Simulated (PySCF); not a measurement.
C$_{8}$H$_{11}$, doublet, at a GFN2-xTB geometry.

The PySCF input:
```python
from pyscf import gto, scf, dft

mol = gto.Mole()
mol.atom = '''
    C    -0.68815944    1.44991700    0.00095012
    C     0.56583363    1.73356518    0.08871167
    C     1.79109929    0.82554795    0.02487085
    C     1.50500812   -0.60403953   -0.43816026
    C     0.68712500   -1.36153488    0.56004900
    C    -0.63005444   -1.50643390    0.52504570
    C    -1.52106882   -0.88989058   -0.50082297
    C    -1.84058581    0.59003881   -0.12756873
    H     0.86302146    2.77101086    0.24522411
    H     2.24134249    0.80682351    1.02225618
    H     2.51200778    1.28723892   -0.65609232
    H     0.99788479   -0.56333120   -1.40313238
    H     2.46151711   -1.11561175   -0.57772975
    H     1.24644255   -1.80315380    1.37471746
    H    -1.12555719   -2.05542199    1.31466840
    H    -1.05287984   -0.90382031   -1.48591503
    H    -2.46618753   -1.43242675   -0.56048331
    H    -2.38269051    0.59355470    0.82431665
    H    -2.51008613    0.99211757   -0.89628244
'''
mol.basis = 'sto-3g'
mol.spin = 1
mol.verbose = 4
mol.build()

mf = dft.UKS(mol)
mf.xc = 'revpbe'
mf.kernel()
```

Question: Estimate the dipole moment that REVPBE/STO-3G (PySCF) returns for this input.

Answer: 0.39 D

Question: Estimate the <S^2> that REVPBE/STO-3G returns for this input.

Answer: 0.760

Question: Estimate the number of basis functions that REVPBE/STO-3G returns for this input.

Answer: 51

Question: Estimate the nuclear repulsion energy that REVPBE/STO-3G returns for this input.

Answer: 356.1605 Eh

Question: What is the computed total energy (REVPBE/STO-3G)?

Answer: -307.513632 Ha

These values belong to the state on which the SCF converged, which isn't shown to be the lowest.
